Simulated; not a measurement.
# Molecular dynamics of ClF₃H₄OSiZr

Input file:

```yaml
crystal:
  periodic: [false, false, false]
  atoms:
    - { symbol: Zr, position_ang: [-0.219938, 0.084545, -0.206534] }
    - { symbol: Cl, position_ang: [-0.508386, 0.76014, 2.548066] }
    - { symbol: F, position_ang: [1.362982, -0.872779, 0.267664] }
    - { symbol: F, position_ang: [0.043245, 1.942621, -0.559804] }
    - { symbol: F, position_ang: [-0.597298, -0.60291, -1.94634] }
    - { symbol: O, position_ang: [-2.004003, -0.501349, 0.604761] }
    - { symbol: Si, position_ang: [-3.523626, -1.187244, 0.25694] }
    - { symbol: H, position_ang: [-3.349583, -2.642777, -0.064409] }
    - { symbol: H, position_ang: [-4.382861, -1.022572, 1.476826] }
    - { symbol: H, position_ang: [-4.131289, -0.471493, -0.914131] }
    - { symbol: H, position_ang: [-1.544242, 0.08102, 1.876665] }
basis:
  gaussian: { orbitals: def2-SVP }
hamiltonian:
  xc: pbe
  dispersion: d4
md:
  timestep: 0.5
  n_steps: 200
  ensemble: nve
  temperature: 100.0
  initial_velocities: maxwell_boltzmann
  seed: 3485
```

Run as:

```bash
$ dft run input.yaml --threads 4 --pin off --max-ram 5120MiB --backend cpu --events-out ev --progress --plain --runs-dir out
```

It starts at the highest image of a converged band. Of that band: The top lies less than 8 meV above the higher end, about what the thresholds resolve: that end is a shoulder or a very shallow well. A vibrational analysis at the climbing image gives one clearly imaginary mode, 128i cm⁻¹: a first-order saddle point.

Output, in part (step lines, the closing report, with atoms numbered from 0):

```
md step     0: t =     0.00 fs  T =   100.0 K  F+E_penalty+E_count = -31920.69869327 eV  E_kin = 0.116334 eV  conserved = -31920.58235927 eV  (31 SCF iters)
[... lines left out ...]
Total energy: -31920.93034588 eV, -1173.0725534274 hartree
Atom 0 at    -0.138892     0.151374    -0.134897 Å, force     0.070381     0.057685     0.393283 eV/Å
Atom 1 at    -0.575390     0.700785     2.346372 Å, force     0.112521     0.025661    -0.130809 eV/Å
Atom 2 at     1.438058    -0.866906     0.191879 Å, force    -0.032509     0.113753    -0.063378 eV/Å
Atom 3 at     0.193486     1.947525    -0.681169 Å, force     0.040726    -0.094680     0.027961 eV/Å
Atom 4 at    -0.639053    -0.589271    -1.828642 Å, force    -0.174775    -0.045176     0.010184 eV/Å
Atom 5 at    -2.120212    -0.640063     0.519973 Å, force    -0.068339     0.416903     1.631262 eV/Å
Atom 6 at    -3.724434    -1.248445     0.373561 Å, force    -0.274176    -0.194833    -0.172967 eV/Å
Atom 7 at    -3.640981    -2.449439    -0.497435 Å, force    -0.051462    -0.119820    -0.145061 eV/Å
Atom 8 at    -4.186289    -1.638738     1.760086 Å, force     0.126754     0.148348    -0.175157 eV/Å
Atom 9 at    -4.609455    -0.188216    -0.218652 Å, force     0.052489    -0.046094     0.053118 eV/Å
Atom 10 at    -1.969577    -0.293230     1.535205 Å, force     0.198389    -0.261747    -1.428435 eV/Å
Dipole moment:    -0.876055    -0.351693     0.052942 e Å
```

The steps, from the saved trajectory:

| time (fs) | T (K) | potential energy less start (eV) | conserved less start (meV/atom) |
| --- | --- | --- | --- |
| 0 | 100 | 0.000 | 0.00 |
| 3 | 79 | 0.025 | 0.01 |
| 6 | 64 | 0.042 | 0.01 |
| 9 | 59 | 0.047 | 0.01 |
| 12 | 45 | 0.064 | 0.02 |
| 15 | 60 | 0.046 | 0.01 |
| 18 | 75 | 0.029 | 0.01 |
| 21 | 79 | 0.025 | 0.01 |
| 24 | 73 | 0.031 | 0.01 |
| 27 | 59 | 0.048 | 0.02 |
| 30 | 57 | 0.050 | 0.01 |
| 33 | 50 | 0.058 | 0.01 |
| 36 | 55 | 0.053 | 0.01 |
| 39 | 62 | 0.044 | 0.01 |
| 42 | 59 | 0.048 | 0.02 |
| 45 | 68 | 0.038 | 0.01 |
| 48 | 69 | 0.036 | 0.01 |
| 51 | 74 | 0.030 | 0.01 |
| 54 | 82 | 0.021 | 0.01 |
| 57 | 77 | 0.026 | 0.01 |
| 60 | 77 | 0.027 | 0.00 |
| 63 | 81 | 0.023 | 0.02 |
| 66 | 116 | -0.018 | -0.01 |
| 69 | 100 | 0.000 | 0.01 |
| 72 | 108 | -0.009 | 0.02 |
| 75 | 162 | -0.073 | -0.02 |
| 78 | 151 | -0.059 | 0.02 |
| 81 | 187 | -0.101 | 0.00 |
| 84 | 196 | -0.112 | 0.00 |
| 87 | 191 | -0.105 | 0.02 |
| 90 | 247 | -0.171 | -0.01 |
| 93 | 249 | -0.173 | 0.01 |
| 96 | 296 | -0.228 | -0.03 |
| 99 | 301 | -0.234 | 0.01 |

The run went to its last step. The conserved energy stayed within 0.046 meV per atom of its start (net change 0.025 meV per atom), so the integration is sound. The kinetic energy rose, since the run started high on the potential surface and went downhill. A run of 0.1 ps of so small a system gives no equilibrium averages. The orbitals stay closed-shell, which can raise the energy where a bond breaks towards radicals; this wasn't checked here.

Between its relaxed ends the band would form Cl2–H11 and break O6–H11. These pairs go: Cl2–H11 1.41 → 1.89 Å, O6–H11 1.47 → 1.08 Å. In the last frame they stand as before the step (other bonds may differ from the relaxed reactants and products). These pairs come and go: their bonding changes 4 times, last at 88 of 100 fs, so the outcome isn't settled. Also parted: Zr1–Si7 3.57 → 3.88 Å. It ends as one piece, ClF3H4OSiZr. Pairs count as bonded within 1.25 times the sum of covalent radii (0.12 Å more for H–H).

Last frame:

```xyz
11
Properties=species:S:1:pos:R:3
Zr -0.139 0.151 -0.135
Cl -0.575 0.701 2.346
F 1.438 -0.867 0.192
F 0.194 1.948 -0.681
F -0.639 -0.589 -1.829
O -2.120 -0.640 0.520
Si -3.724 -1.248 0.374
H -3.641 -2.449 -0.497
H -4.186 -1.639 1.760
H -4.609 -0.188 -0.219
H -1.970 -0.293 1.535
```

The run took 5.6 min on 4 threads of Intel(R) Xeon(R) Platinum 8488C (Sapphire Rapids), with other jobs on the host, peak memory 0.24 GiB.
